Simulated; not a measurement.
A nudged elastic band was laid between two geometries of Cl2GeH2 + H2S (8 atoms, charge 0, multiplicity 1).

Theory: RKS B3LYP-D4/def2-SVP.

* movable images: 9
* climbing image: yes
* spring: 5.0 eV/Å²
* optimiser: quadratic models (default)
* start path: through a guess of the saddle point
* force threshold: 0.05 eV/Å
* iteration limit: 31
* end points: relaxed

Initial state:

```xyz
8
Properties=species:S:1:pos:R:3
Ge 0.398 0.010 -0.140
H 0.402 0.437 1.328
H 1.748 0.060 -0.867
Cl -0.973 1.284 -1.244
Cl -0.331 -2.033 -0.281
S -2.888 -0.041 1.892
H -2.963 0.616 0.712
H -2.595 -1.207 1.273
```

Final state:

```xyz
8
Properties=species:S:1:pos:R:3
Ge -0.601 -0.643 -0.438
H 0.125 1.586 2.573
H 0.741 -0.898 0.260
Cl -0.681 1.388 -1.187
Cl -0.778 -1.941 -2.164
S -2.262 -1.003 0.994
H -3.213 -0.573 0.132
H -0.534 1.211 2.503
```

Q: What changes between the two ends?

A: Bonds broken: Ge1–H2, S6–H8. Bonds formed: Ge1–S6, H2–H8. Cl2GeH2 + H2S becomes Cl2GeH2S + H2.

Q: Give the energies along the band, and the barrier.

A: The forces met the threshold. The highest image is number 5 of 0 to 10, 2.27 eV above the first end and 2.38 eV above the last; the last end lies 0.11 eV below the first. Neighbouring images differ by up to 2.3 eV, so the band resolves the path poorly. A vibrational analysis at the climbing image gives one clearly imaginary mode, 1455i cm⁻¹: a first-order saddle point. The orbitals stay closed-shell, which can raise the energy where a bond breaks towards radicals; this wasn't checked here.

| image | path coordinate (Å) | energy (eV) | Ge1–H2 (Å) | S6–H8 (Å) | Ge1–S6 (Å) |
| --- | --- | --- | --- | --- | --- |
| 0 | 0.00 | 0.00 | 1.53 | 1.35 | 3.86 |
| 1 | 1.01 | 0.03 | 1.53 | 1.35 | 3.84 |
| 2 | 2.01 | 0.05 | 1.53 | 1.35 | 3.81 |
| 3 | 3.02 | 0.17 | 1.53 | 1.35 | 3.77 |
| 4 | 4.02 | 0.81 | 1.55 | 1.36 | 3.29 |
| 5 | 5.03 | 2.27 | 1.79 | 1.58 | 2.58 |
| 6 | 6.68 | -0.05 | 3.13 | 2.80 | 2.23 |
| 7 | 8.33 | -0.08 | 3.93 | 3.10 | 2.23 |
| 8 | 9.97 | -0.10 | 4.09 | 3.11 | 2.22 |
| 9 | 11.62 | -0.10 | 4.02 | 3.09 | 2.22 |
| 10 | 13.27 | -0.11 | 3.82 | 3.19 | 2.22 |

Q: What is the geometry of the highest image?

A: 
```xyz
8
Properties=species:S:1:pos:R:3:forces:R:3
Ge -0.269 0.006 -0.100 -0.03 -0.01 0.03
H -0.191 -0.802 1.495 0.02 0.00 -0.04
H 1.168 0.530 0.098 -0.01 0.02 0.03
Cl -0.903 1.354 -1.746 0.00 -0.02 0.00
Cl -0.625 -1.927 -1.027 0.01 -0.04 -0.04
S -2.301 0.662 1.348 0.01 0.05 0.01
H -2.950 -0.399 0.808 0.01 0.00 0.00
H -1.131 -0.298 1.796 -0.01 -0.01 0.01
```

Run time: 14 min on 2 threads of Intel(R) Xeon(R) Platinum 8259CL CPU @ 2.50GHz (Skylake/Cascade Lake), on a shared host, peak memory 0.3 GiB.
